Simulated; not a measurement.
Geometry optimisation, RKS PBE0-D4/def2-SVP.

The input (input.yaml):

```yaml
crystal:
  periodic: [false, false, false]
  atoms:
    - { symbol: C, position_ang: [-0.68616, 1.80963, 0.26519] }
    - { symbol: "N", position_ang: [-0.49506, 0.57211, 0.47535] }
    - { symbol: C, position_ang: [0.28983, -0.17557, -0.34773] }
    - { symbol: Si, position_ang: [0.49057, -1.8929, 0.04002] }
    - { symbol: H, position_ang: [-1.31621, 2.35655, 0.94826] }
    - { symbol: H, position_ang: [-0.24666, 2.3636, -0.57142] }
    - { symbol: H, position_ang: [0.76804, 0.2994, -1.21205] }
    - { symbol: H, position_ang: [1.31671, -2.77601, -0.77495] }
    - { symbol: H, position_ang: [-0.12105, -2.5568, 1.17734] }
basis:
  gaussian: { orbitals: def2-SVP }
hamiltonian:
  xc: pbe0
  dispersion: d4
relax:
  f_tol: 0.015
  max_steps: 40
output:
  orbitals: {}
```

Command:

```bash
$ dft run input.yaml --threads 1 --pin off --max-ram 2048MiB --backend cpu --events-out ev --progress --plain --runs-dir out
```

Task: Where does it end, and by what steps?

Result: The forces met the threshold. After 7 steps the energy has fallen by 0.071 eV; H8 moved furthest, 0.10 Å.

```
step  energy less start (eV)  largest force component (eV/Å)  accepted
   0                  0.0000                           1.446       yes
   1                 -0.0610                           0.597       yes
   2                 -0.0688                           0.085       yes
   3                 -0.0692                           0.092       yes
   4                 -0.0670                           0.218        no
   5                 -0.0705                           0.016       yes
   6                 -0.0707                           0.027       yes
   7                 -0.0707                           0.005       yes
```

```xyz
9
Properties=species:S:1:pos:R:3
C -0.686 1.809 0.264
N -0.524 0.570 0.521
C 0.268 -0.202 -0.301
Si 0.498 -1.886 0.032
H -1.317 2.419 0.923
H -0.214 2.311 -0.603
H 0.756 0.267 -1.176
H 1.349 -2.722 -0.851
H -0.129 -2.566 1.190
```

The run took 11 s on 1 thread of AMD EPYC 9R45 (Zen 5), with other jobs on the host, peak memory 0.18 GiB.
